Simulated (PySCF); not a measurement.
A mixed set of molecules.

All values: CAM-B3LYP/def2-SVPD (PySCF) at PBE0-D3(BJ)/def2-SVP geometries, gas phase, one conformer each. Core orbitals are frozen in the response; Δα² is half the sum of the squared differences of the principal polarisabilities. Atoms past krypton carry effective core potentials. The calculation is non-relativistic apart from the core potentials, for bromine too.

Question: Rank by dipole moment, highest first.
A. `[SiH3:1][O:2][c:3]1[cH:4][cH:5][cH:6][cH:7][c:8]1[SH:9]` with Si1–O2–C3–C4 2°, C7–C8–S9–H 180°
B. `[CH2:1]=[CH:2][C:3](=[O:4])[O:5][CH3:6]` with C1–C2–C3–O4 -1°, C2–C3–O5–C6 180°
C. `[CH3:1]/[CH:2]=[CH:3]/[C:4](=[O:5])[OH:6]` with C2–C3–C4–O5 180°, C3–C4–O6–H 180° (trans-2-butenoic acid)
D. `[O:1]=[C:2]1[CH2:3][CH2:4][CH2:5][O:6]1` with O1–C2–C3–C4 -163°, C2–C3–C4–C5 -29°, C3–C4–C5–O6 31°, C4–C5–O6–C2 -22° (gamma-butyrolactone)
E. InEt2Br (`C[CH2][In]([Br])[CH2]C`)

Answer: D (4.85 D), E (4.05 D), C (2.97 D), A (2.11 D), B (1.63 D).

Question: Rank by HOMO–LUMO gap, lowest first.
A. `C[CH2][In]([Br])[CH2]C`
B. `O=C(C=C)OC`
C. `C/C=C/C(=O)O`
D. `O=C1CCCO1`

Answer: A (7.92 eV), C (9.10 eV), B (9.34 eV), D (10.44 eV).

Question: Rank by vertical ionisation energy (ΔSCF), lowest first.
A. `C/C=C/C(=O)O`
B. `C[CH2][In]([CH2]C)[Br]`
C. `C=CC(=O)OC`
D. `O=C1CCCO1`

Answer: B (9.06 eV), A (10.20 eV), D (10.41 eV), C (10.55 eV).

All values together:

```json
{"SMILES": "C=CC(=O)OC", "formula": "C4H6O2", "μ (D)": "1.63", "HOMO (eV)": "-9.65", "LUMO (eV)": "-0.31", "α (Å³)": "8.52", "Δα (Å³)": "5.10", "electrons": "46", "α per electron (Å³)": "0.185", "ΔSCF removal energy (eV)": "10.55"}
{"SMILES": "C/C=C/C(=O)O", "formula": "C4H6O2", "μ (D)": "2.97", "HOMO (eV)": "-9.32", "LUMO (eV)": "-0.22", "α (Å³)": "8.82", "Δα (Å³)": "5.78", "electrons": "46", "α per electron (Å³)": "0.192", "ΔSCF removal energy (eV)": "10.20"}
{"SMILES": "C[CH2][In]([Br])[CH2]C", "formula": "C4H10BrIn", "μ (D)": "4.05", "HOMO (eV)": "-8.40", "LUMO (eV)": "-0.48", "α (Å³)": "16.43", "Δα (Å³)": "7.20", "electrons": "118", "α per electron (Å³)": "0.139", "ΔSCF removal energy (eV)": "9.06"}
{"SMILES": "O=C1CCCO1", "formula": "C4H6O2", "μ (D)": "4.85", "HOMO (eV)": "-9.44", "LUMO (eV)": "1.00", "α (Å³)": "7.66", "Δα (Å³)": "2.47", "electrons": "46", "α per electron (Å³)": "0.166", "ΔSCF removal energy (eV)": "10.41"}
{"SMILES": "[SiH3]Oc1ccccc1S", "formula": "C6H8OSSi", "μ (D)": "2.11", "HOMO (eV)": "-7.36", "LUMO (eV)": "0.55", "α (Å³)": "18.00", "Δα (Å³)": "9.35", "electrons": "82", "α per electron (Å³)": "0.219", "ΔSCF removal energy (eV)": "–"}
```

Conformers: `[CH2:1]=[CH:2][C:3](=[O:4])[O:5][CH3:6]` with C1–C2–C3–O4 -1°, C2–C3–O5–C6 180°; `[CH3:1]/[CH:2]=[CH:3]/[C:4](=[O:5])[OH:6]` with C2–C3–C4–O5 180°, C3–C4–O6–H 180°; `C[CH2][In]([Br])[CH2]C`; `[O:1]=[C:2]1[CH2:3][CH2:4][CH2:5][O:6]1` with O1–C2–C3–C4 -163°, C2–C3–C4–C5 -29°, C3–C4–C5–O6 31°, C4–C5–O6–C2 -22°; `[SiH3:1][O:2][c:3]1[cH:4][cH:5][cH:6][cH:7][c:8]1[SH:9]` with Si1–O2–C3–C4 2°, C7–C8–S9–H 180°.

A dash marks a removal energy that wasn't run or isn't settled.

Timing: 5 timed runs behind this (TDDFT CAM-B3LYP/def2-SVPD; inputs of 12 to 17 atoms) needed 1.7 to 13 min of wall time each (median 2.5 min), on one thread of various AMD EPYC, Arm Neoverse and Intel Xeon processors (where recorded). Some hosts were shared, so the times are rough.
